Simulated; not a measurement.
Two members of one family (Series CuX(C2H4)), computed with an electronic-structure code in the gas phase. The two geometries come from different levels. Binding counts from free atoms in the multiplicity of their measured ground term, without zero-point energy. Names give formal oxidation states. A dash marks a value that wasn't run or was left out as unsound. The structures are stationary points that may keep the symmetry of their start.

First: Cu(C2H4)(SiH3) (singlet, charge 0, PBE0-D4/def2-SVP geometry).

```xyz
11

Cu   -0.053    0.097    0.041
C     0.496   -1.533   -1.220
C     1.274   -1.566   -0.107
H    -0.429   -2.115   -1.288
H     0.830   -1.035   -2.137
H     2.262   -1.096   -0.086
H     1.004   -2.177    0.761
Si   -1.125    1.976    0.850
H    -2.253    2.459   -0.028
H    -0.241    3.187    1.009
H    -1.766    1.803    2.203
```

```tsv
level	HOMO (eV)	LUMO (eV)	gap (eV)	vertical IE (eV)	vertical triplet (eV)	binding per atom (eV)
PBE-D4/def2-TZVP	-5.42	-2.92	2.50	8.30	2.92	3.48
r2SCAN-D4/def2-TZVPD	-5.56	-2.82	2.74	–	–	3.47
r2SCANh-D4/def2-TZVP	-5.88	-2.45	3.43	–	–	3.44
PBE0-D4/def2-TZVP	-6.25	-2.02	4.24	8.20	2.97	3.42
ωB97X-V/def2-TZVP	-8.42	0.12	8.54	–	–	3.44
```

Metal–donor distances: 2 × C 2.13 Å, 1 × Si 2.31 Å.

Second: Cu(C2H4)Me (singlet, charge 0, PBE-D4/def2-SVP geometry).

Cartesian coordinates in Å:
```
Cu 0.0783 0.2008 0.2034
C -0.6248 -1.6018 -0.5812
C -0.2886 -0.7463 -1.6106
H 0.0813 -2.3653 -0.2133
H -1.6636 -1.6820 -0.2170
H -1.0474 -0.1169 -2.1054
H 0.6983 -0.7991 -2.1018
C 0.6082 1.5656 1.4502
H -0.0280 2.4748 1.3762
H 1.6649 1.8787 1.3048
H 0.5214 1.1917 2.4946
```

Question: Estimate the same table for the second.

Answer: 
```
               level  HOMO (eV)  LUMO (eV)  gap (eV)  vertical IE (eV)  vertical triplet (eV)  binding per atom (eV)
    PBE-D4/def2-TZVP      -5.01      -2.54      2.47              8.18                   3.00                   3.83
r2SCAN-D4/def2-TZVPD      -5.11      -2.43      2.68                 –                      –                   3.78
r2SCANh-D4/def2-TZVP      -5.50      -2.05      3.45                 –                      –                   3.75
   PBE0-D4/def2-TZVP      -6.01      -1.62      4.38              8.02                   2.82                   3.74
   ωB97X-V/def2-TZVP      -8.32       0.55      8.87                 –                      –                   3.73
```

Metal–donor distances: 3 × C 1.92 to 2.09 Å.

Wall time of the runs with 11 atoms in the input: PBE-D4/def2-TZVP single point (6 runs), 1.9 to 3.6 s each; r2SCANh-D4/def2-TZVP single point (2 runs), 4.5 to 5.5 s each; PBE0-D4/def2-TZVP single point (6 runs), 2.8 to 8 s each; wB97X-V/def2-TZVP single point (2 runs), 7.5 to 8 s each; r2SCAN-D4/def2-TZVPD single point (4 runs), 5.5 to 14 s each; PBE-D4/def2-SVP relaxation, 13 s; PBE0-D4/def2-SVP relaxation, 17 s. They ran on 4 threads of Arm Neoverse V1. Launch command: `dft run in.yaml --threads 4 --pin off --events-out ev --progress --plain --max-ram 3916MiB`. Each time covers all that its run computed. The hosts were shared, so the times are rough. The program was a development build.
